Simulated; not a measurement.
Lv32+, 84 electrons, occupied as [Xe] 4f14 5d(3/2: 4, 5/2: 5) 5f(5/2: 5, 7/2: 0) 6s2 (not the ground configuration). All-electron calculation, Dirac Kohn-Sham, PBE, spin-unpolarised, spherical densities, finite nucleus; Fermi nuclear charge, rms radius 6.12 fm (estimated from 0.836 A^(1/3) + 0.57 fm). Program: a radial shooting solver on a logarithmic mesh with Libxc functionals.

Spin-orbit splittings of the eigenvalues, e(l+1/2) - e(l-1/2), with zeta = 2 splitting/(2l+1) and mean radii in bohr:

| shell | occ. | splitting (eV) | zeta (eV) | <r> j=l-1/2 | <r> j=l+1/2 |
|---|---|---|---|---|---|
| 2p | 6 | 13320 | 8879 | 0.02864 | 0.04280 |
| 3p | 6 | 3244 | 2163 | 0.09188 | 0.1171 |
| 3d | 10 | 527.4 | 211.0 | 0.09955 | 0.1062 |
| 4p | 6 | 943.1 | 628.7 | 0.2089 | 0.2539 |
| 4d | 10 | 146.7 | 58.68 | 0.2446 | 0.2561 |
| 4f | 14 | 44.08 | 12.59 | 0.2343 | 0.2397 |
| 5p | 6 | 296.3 | 197.5 | 0.4172 | 0.4930 |
| 5d | 9 | 44.32 | 17.73 | 0.5067 | 0.5256 |
| 5f | 5 | 11.92 | 3.406 | 0.5483 | 0.5566 |

The run behind this needed 0.23 s of wall time on one thread (processor not recorded).
